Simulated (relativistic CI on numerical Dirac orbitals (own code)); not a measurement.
**Forbidden transitions in Bh⁹³⁺**

These numbers are calculated, not measured: Dirac-Coulomb-Breit CI, KLI orbitals optimised for each configuration, QED by a radiative potential, unscaled Slater integrals (own radial code, finite nucleus).

Configurations in the expansion (outside the closed core [Ne]): 3s2.3p2, 3s2.3p.3d, 3s.3p3, 3s2.3d2, 3p4, 3s.3p2.3d, 3p2.3d2, 3s.3p.3d2, 3p3.3d, 3s2.3d.4s, 3s2.3p.4s, 3s2.3d.4p, 3s2.3p.4p, 3s.3p.3d.4s, 3p3.4s, 3s2.3p.4d. Levels of other configurations are missing.

| λ vac (nm) | Lower | Upper | Type | A (s⁻¹) | gf | Branching (%) |
| --- | --- | --- | --- | --- | --- | --- |
| 0.35272 | 3s.3p2.3d 3D_2 [13] | 3p2.3d2 3P_0 [119] | E2 | 1.29e+11 | 2.40e-04 | 2.2 |
| 0.35410 | 3s.3p2.3d 3D_1 [8] | 3p2.3d2 3P_1 [106] | E2 | 5.72e+10 | 3.22e-04 | 2.1 |
| 0.35600 | 3s.3p2.3d 3D_2 [9] | 3p2.3d2 1G_4 [105] | E2 | 5.75e+10 | 9.83e-04 | 2.2 |
| 0.35723 | 3s2.3p2 3P_0 [1] | 3s.3p2.3d 3D_2 [13] | E2 | 7.77e+10 | 7.44e-04 | 3.3 |
| 0.35830 | 3s2.3p.3d 3F°_3 [11] | 3s.3p.3d2 3G°_4 [111] | E2 | 1.18e+11 | 2.04e-03 | 2.4 |
| 0.40757 | 3s.3p2.3d 3D_2 [9] | 3p2.3d2 3P_0 [79] | E2 | 6.36e+10 | 1.58e-04 | 10.4 |
| 0.41177 | 3s.3p2.3d 3D_1 [8] | 3p2.3d2 3F_2 [78] | E2 | 1.90e+10 | 2.41e-04 | 3.2 |
| 0.41357 | 3s.3p2.3d 3D_2 [9] | 3p2.3d2 3F_2 [78] | E2 | 4.13e+10 | 5.29e-04 | 7.0 |
| 0.41457 | 3s2.3p2 3P_0 [1] | 3s.3p2.3d 3D_2 [9] | E2 | 2.14e+10 | 2.76e-04 | 13.2 |
| 0.41584 | 3s2.3p.3d 3F°_2 [6] | 3s.3p.3d2 3G°_3 [50] | E2 | 2.96e+10 | 5.37e-04 | 6.3 |
| 0.41792 | 3s2.3p2 1D_2 [3] | 3s.3p2.3d 3G_4 [30] | E2 | 1.73e+10 | 4.08e-04 | 6.2 |
| 0.52443 | 3s2.3p2 3P_1 [2] | 3s2.3p2 1S_0 [15] | M1 | 1.04e+11 | 4.27e-04 | 46.5 |
| 0.52726 | 3s2.3p2 1D_2 [3] | 3s2.3p2 1S_0 [15] | E2 | 1.93e+10 | 8.04e-05 | 8.7 |
| 0.53179 | 3s2.3p2 3P_1 [2] | 3s2.3p2 3P_2 [14] | M1 | 5.01e+10 | 1.06e-03 | 17.7 |
| 0.53471 | 3s2.3p2 1D_2 [3] | 3s2.3p2 3P_2 [14] | E2 | 1.28e+10 | 2.73e-04 | 4.5 |
| 0.53471 | 3s2.3p2 1D_2 [3] | 3s2.3p2 3P_2 [14] | M1 | 5.01e+10 | 1.07e-03 | 17.7 |
| 0.53547 | 3s2.3p2 3P_0 [1] | 3s2.3p2 1D_2 [3] | E2 | 7.25e+09 | 1.56e-04 | 100.0 |
| 0.53611 | 3s2.3p.3d 3P°_2 [10] | 3s2.3p.3d 1D°_2 [44] | M1 | 3.89e+10 | 8.39e-04 | 2.0 |
| 0.53843 | 3s2.3p2 3P_0 [1] | 3s2.3p2 3P_1 [2] | M1 | 6.58e+10 | 8.58e-04 | 100.0 |
| 0.54029 | 3s2.3p.3d 3P°_2 [10] | 3s2.3p.3d 3F°_4 [42] | E2 | 5.44e+09 | 2.14e-04 | 4.9 |
| 0.54109 | 3s.3p2.3d 3D_2 [9] | 3s.3p2.3d 3G_4 [30] | E2 | 7.57e+09 | 2.99e-04 | 2.7 |
| 0.54138 | 3s2.3p.3d 3F°_3 [11] | 3s2.3p.3d 3F°_4 [42] | E2 | 2.93e+09 | 1.16e-04 | 2.7 |
| 0.54138 | 3s2.3p.3d 3F°_3 [11] | 3s2.3p.3d 3F°_4 [42] | M1 | 5.00e+10 | 1.98e-03 | 45.4 |
| 0.54547 | 3s.3p2.3d 3D_3 [12] | 3s.3p2.3d 3G_5 [58] | E2 | 6.81e+09 | 3.34e-04 | 11.3 |
| 0.54707 | 3s.3p2.3d 3D_1 [8] | 3s.3p2.3d 5D_1 [28] | M1 | 5.07e+10 | 6.82e-04 | 2.1 |
| 0.54784 | 3s.3p2.3d 3D_1 [8] | 3s.3p2.3d 5D_0 [27] | M1 | 5.41e+10 | 2.44e-04 | 9.8 |
| 0.55438 | 3s.3p2.3d 3D_3 [12] | 3s.3p2.3d 5D_4 [54] | M1 | 5.23e+10 | 2.17e-03 | 10.4 |

Terms are leading LS components. Brackets give the number of a level in order of energy, since labels repeat. The list gives strong lines, with weight on those to low levels, among the lowest 200 of 434 levels, so that lines to higher ones, which can be the strongest, are missing. Levels whose partners in the same complex of configurations lie outside the list can be far off, and so can their lines. Rates are taken at the computed energies, electric ones in the length gauge.

At this charge energies of transitions that change n are usually good to better than 1 %, and those within a shell (Δn = 0) to a few per cent.

LS names give the leading component of a level, which can be under half, so a name can repeat, a term be missing and a line seem to break the LS rules.

The calculation behind this needed 1.2 s of wall time on one thread (processor not recorded).
